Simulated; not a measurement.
Reaction (ligand exchange at the Al–N bond): `C[N](C)[AlH][NH2]` + `BO` → `B[O][AlH][NH2]` + `CNC`

Isolated molecules relaxed with PBE0-D4/def2-TZVP; ΔE leaves out vibrations. CCSD(T)/CBS adds triple-zeta CCSD(T) − MP2 to the extrapolated MP2 energy (def2 sets, frozen cores). This one scheme is used for every species. DFT in def2-TZVPP. B3LYP here is the variant with VWN-RPA as its local correlation; programs differ in this. Each species was taken in one conformer, which may not be the lowest.

CCSD(T)/CBS gives -52.7 kJ/mol.

(1) Another level gave -49.7 kJ/mol. Which?
A. HF/def2-TZVPP
B. PBE/def2-TZVPP
C. CCSD/def2-TZVPP
D. B3LYP/def2-TZVPP

(2) What do rigid-rotor, harmonic-oscillator terms from PBE0-D4/def2-TZVP frequencies (298.15 K, 1 bar) make of the CCSD(T)/CBS value? (Best estimate.)

Largest T1 diagnostic among the species: 0.014.

## Answers

(1) B. PBE -49.7, B3LYP -61.6, CCSD/def2-TZVPP -55.2, HF/def2-TZVPP -75.7 kJ/mol.

(2) Computed: ΔZPE = +0.8 kJ/mol, ΔH = -51.7 kJ/mol, ΔS = 18 J/(mol·K), ΔG = -57.2 kJ/mol.

Leaving LDA and LC-ωPBE aside and taking each functional with its dispersion term where it has one, the values, not all of them listed here, spread over 16.6 kJ/mol, from BHLYP-D4 to revPBE-D4. LDA lies +7.8 kJ/mol from PBE without D4. At CCSD(T), def2-SVP lies +3.1 kJ/mol from the extrapolated value and def2-TZVPP +1.5 kJ/mol.

CCSD(T)/CBS has its own doubt, a few kJ/mol and more with outer-core shells, so smaller differences from it don't rank the levels.

Wall times of runs on species here (5 to 14 atoms): revPBE-D4/def2-TZVPP single point (4 runs), 0.55 to 2.2 s each; PBE0-D4/def2-TZVP vibrational analysis (4 runs), 13 s to 2.1 min each. They ran on 2 to 4 threads of Arm Neoverse V1 or Intel Xeon Platinum 8581C (where recorded). Some hosts were shared, so the times are rough. The program was a development build.
